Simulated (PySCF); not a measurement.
The aim was a calculation of CH3BeFO, singlet, geometry from GFN2-xTB (such geometries of metal compounds can be far from the true shape) with PySCF with HF/6-31G, IEF-PCM(water).

Input for PySCF:
```python
from pyscf import gto, scf, solvent

mol = gto.M(
    atom='''
Be   -0.50170052    0.21775493    0.59373805
F    -1.37139021    0.54353564    1.62744781
O     0.34935493   -0.12746198   -0.41553657
C     1.20617691   -0.49362905   -1.43003884
H     1.57146220    0.39576392   -1.95304373
H     2.06092456   -1.03979844   -1.01878504
H     0.68502638   -1.13733582   -2.14562809
''',
    basis='6-31g',
    verbose=4,
)

mf = scf.RHF(mol)
mf = mf.PCM()
mf.with_solvent.method = 'IEF-PCM'
mf.with_solvent.eps = 1.78
mf.kernel()
```

Output, abridged:

```
PySCF version 2.14.0

[INPUT] verbose = 4
[INPUT] num. atoms = 7
[INPUT] num. electrons = 30
[INPUT] charge = 0
[INPUT] spin (= nelec alpha-beta = 2S) = 0
[INPUT] symmetry False subgroup None
[INPUT] Mole.unit = angstrom
[INPUT] Symbol           X                Y                Z      unit          X                Y                Z       unit  Magmom
[INPUT]  1 Be    -0.501700520000   0.217754930000   0.593738050000 AA   -0.948076579352   0.411497179974   1.122002304233 Bohr   0.0
[INPUT]  2 F     -1.371390210000   0.543535640000   1.627447810000 AA   -2.591551906810   1.027133498540   3.075430642923 Bohr   0.0
[INPUT]  3 O      0.349354930000  -0.127461980000  -0.415536570000 AA    0.660185137967  -0.240868233495  -0.785250312041 Bohr   0.0
[INPUT]  4 C      1.206176910000  -0.493629050000  -1.430038840000 AA    2.279344017674  -0.932823711629  -2.702381755091 Bohr   0.0
[INPUT]  5 H      1.571462200000   0.395763920000  -1.953043730000 AA    2.969633173106   0.747885418784  -3.690717758999 Bohr   0.0
[INPUT]  6 H      2.060924560000  -1.039798440000  -1.018785040000 AA    3.894582981790  -1.964934276350  -1.925224705404 Bohr   0.0
[INPUT]  7 H      0.685026380000  -1.137335820000  -2.145628090000 AA    1.294512246302  -2.149253211458  -4.054649455274 Bohr   0.0

nuclear repulsion = 90.8123605594301
number of shells = 26
number of NR pGTOs = 100
number of NR cGTOs = 42
basis = 6-31g
ecp = {}

******** <class 'pyscf.solvent._attach_solvent.PCMRHF'> ********
method = PCMRHF
initial guess = minao
damping factor = 0
level_shift factor = 0
DIIS = <class 'pyscf.scf.diis.CDIIS'>
diis_start_cycle = 1
diis_space = 8
diis_damp = 0
SCF conv_tol = 1e-09
SCF conv_tol_grad = None
SCF max_cycles = 50
direct_scf = True
direct_scf_tol = 1e-13
******** <class 'pyscf.solvent.pcm.PCM'> (In testing) ********

WARN: PCM is an experimental feature. It is still in testing.
Features and APIs may be changed in the future.

lebedev_order = 29 (302 grids per sphere)
eps = 1.78
frozen = False
Set gradient conv threshold to 3.16228e-05
Initial guess from minao.
PCM E_diel = -0.000301485793785994
Solvent Energy = -0.000301485793785994
init E= -228.901627932151
  HOMO = -0.369947839155478  LUMO = -0.025419036858048  gap/eV = 9.37511
PCM E_diel = -0.00514472527321363
Solvent Energy = -0.00514472527321363
cycle= 1 E= -228.531163100401  delta_E= 0.37  |g|= 0.665  |ddm|= 2.38
  HOMO = -0.399562164703392  LUMO = 0.156408116919121  gap/eV = 15.12872
PCM E_diel = -0.00345415519413905
Solvent Energy = -0.00345415519413905
cycle= 2 E= -228.597684852569  delta_E= -0.0665  |g|= 0.399  |ddm|= 0.642
  HOMO = -0.458526052436223  LUMO = 0.146230050132951  gap/eV = 16.45625
PCM E_diel = -0.00400725723117416
Solvent Energy = -0.00400725723117416
cycle= 3 E= -228.624351170289  delta_E= -0.0267  |g|= 0.0378  |ddm|= 0.224
  HOMO = -0.447422530459157  LUMO = 0.149426689120104  gap/eV = 16.24109
PCM E_diel = -0.00397910885809289
Solvent Energy = -0.00397910885809289
cycle= 4 E= -228.624916545514  delta_E= -0.000565  |g|= 0.0108  |ddm|= 0.0528
  HOMO = -0.450499648559501  LUMO = 0.148961751940158  gap/eV = 16.31218
PCM E_diel = -0.00398881110319719
Solvent Energy = -0.00398881110319719
cycle= 5 E= -228.624951750729  delta_E= -3.52e-05  |g|= 0.00293  |ddm|= 0.0106
  HOMO = -0.450167288099019  LUMO = 0.14873500467156  gap/eV = 16.29696
PCM E_diel = -0.00399649184280016
Solvent Energy = -0.00399649184280016
cycle= 6 E= -228.624955778132  delta_E= -4.03e-06  |g|= 0.00118  |ddm|= 0.00446
  HOMO = -0.450235813283451  LUMO = 0.148692151932235  gap/eV = 16.29766
PCM E_diel = -0.0039962873215433
Solvent Energy = -0.0039962873215433
cycle= 7 E= -228.624956153422  delta_E= -3.75e-07  |g|= 0.000192  |ddm|= 0.0011
  HOMO = -0.450241989560276  LUMO = 0.148698665849727  gap/eV = 16.29801
PCM E_diel = -0.00399651782245397
Solvent Energy = -0.00399651782245397
cycle= 8 E= -228.624956171023  delta_E= -1.76e-08  |g|= 3.22e-05  |ddm|= 0.000284
  HOMO = -0.450239355639775  LUMO = 0.148699423132972  gap/eV = 16.29795
PCM E_diel = -0.00399656708054221
Solvent Energy = -0.00399656708054221
cycle= 9 E= -228.624956171641  delta_E= -6.17e-10  |g|= 6.98e-06  |ddm|= 6.94e-05
  HOMO = -0.450238748016739  LUMO = 0.14869969940627  gap/eV = 16.29795
PCM E_diel = -0.00399657244574587
Solvent Energy = -0.00399657244574587
Extra cycle  E= -228.624956171663  delta_E= -2.26e-11  |g|= 3.03e-06  |ddm|= 9.2e-06
converged SCF energy = -228.624956171663
```

Task: Diagnose this run.

Result: The optical dielectric constant of water was typed for the static one. The run ends without an error, but with the wrong result: -228.62496 Eh against -228.63240 Eh for the correct input (4.67 kcal/mol). Mend: 78.3553.
```diff
 mf.with_solvent.method = 'IEF-PCM'
-mf.with_solvent.eps = 1.78
+mf.with_solvent.eps = 78.3553
 mf.kernel()
```
